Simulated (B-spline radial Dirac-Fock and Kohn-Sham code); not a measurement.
Relativistic shifts of the levels of Pu⁶²⁺

System: the Pu⁶²⁺ ion, [Ar] 3d10 4s2 4p2.

Both columns are ΔSCF binding energies of the configuration average from a radial atomic solver: non-relativistic Hartree-Fock with a point nucleus, and Dirac-Fock with a finite nucleus and the Coulomb interaction alone, averaged over the two j levels with weights 2j+1.

```
shell  Hartree-Fock (eV)  Dirac-Fock (eV)  shift (eV)  shift (%)
   1s           109455.0         126468.8   +17013.85     +15.54
   2s            22270.4          27050.2    +4779.76     +21.46
   2p            21668.8          23366.4    +1697.58      +7.83
   3s             8259.5           9586.1    +1326.57     +16.06
   3p             7975.1           8522.9     +547.77      +6.87
   3d             7467.9           7496.7      +28.89      +0.39
   4s             4174.6           4663.8     +489.21     +11.72
   4p             4055.6           4273.1     +217.52      +5.36
```

Relativity binds 1s, 2s, 2p, 3s, 3p, 3d, 4s, 4p more strongly, among those listed most of all 2s in relative terms.

Values without a named source are computed, but for edge energies of neutral atoms, which are taken from tables.
